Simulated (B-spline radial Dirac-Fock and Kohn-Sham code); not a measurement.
Ds⁵⁺: non-radiative channels of the 2s vacancy

System: the Ds⁵⁺ ion, [Rn] 5f14 6d5 (predicted ground configuration).

Input of the calculation (task.json; shells as n, l, electrons):

```json
{"items": [{
  "Z": 110,
  "q": 5,
  "cfg": [[1, 0, 2], [2, 0, 2], [2, 1, 6], [3, 0, 2], [3, 1, 6], [3, 2, 10], [4, 0, 2], [4, 1, 6], [4, 2, 10], [4, 3, 14], [5, 0, 2], [5, 1, 6], [5, 2, 10], [5, 3, 14], [6, 0, 2], [6, 1, 6], [6, 2, 5]],
  "A": 282,
  "rrms": 6.0522,
  "do": ["binding", "quiet", "decay"],
  "holes": ["K", "L1", "L2", "L3", "M1", "M2", "M3", "M4", "M5", "N1", "N2", "N3", "N4", "N5", "N6", "N7"]
}]}
```

Run with: `python xray_run.py task.json out`

Method: a relativistic independent-particle model: LDA orbitals of the hole state, radiative multipoles to third order, Auger rates from the Coulomb interaction with a continuum orbital, Dirac-Fock energies. Computed with a B-spline atomic structure program. Kinetic energies are configuration averages from the vacuum level; the two-hole energies are estimated from single-hole states.

```
transition  kinetic energy (eV)  width (meV)  share (%)
   L1-L2N7                32.25          261        1.8
   L1-L2O1                238.2          114        0.8
   L1-L2O2                346.7         81.9        0.6
   L1-L3M1                587.9         1190        8.2
   L1-L3M2               1072.4          376        2.6
   L1-L3M3               3456.0          389        2.7
   L1-L3M4               4195.0         3110       21.3
   L1-L3M5               4619.6         3410       23.4
   L1-L3N1               7750.1          252        1.7
   L1-L3N2               7988.6          105        0.7
   L1-L3N3               8670.4          105        0.7
   L1-L3N4               9040.9          606        4.2
   L1-L3N5               9156.3          664        4.6
   L1-L3N6               9653.6          271        1.9
   L1-L3N7               9686.7          304        2.1
   L1-L3O4              10352.3          143        1.0
   L1-L3O5              10381.0          154        1.1
   L1-M1M1              16822.0          115        0.8
   L1-M1M2              17343.5          252        1.7
   L1-M1M3              19699.2          277        1.9
   L1-M1M4              20443.3          185        1.3
   L1-M1M5              20853.5          191        1.3
   L1-M2M5              21348.8          104        0.7
   L1-M4M5              24456.8          233        1.6
```

Coster-Kronig rates are the weakest part of this model and often come out 1.5 to 2.5 times too large. The listed channels hold 89 % of the non-radiative rate. Summed by principal shells, of 14.6 eV in all: LLM 58.2 %, LLN 17.6 %, LMM 10.2 %, LLO 5.9 %, LMN 4.9 %, LMO 1.3 %.
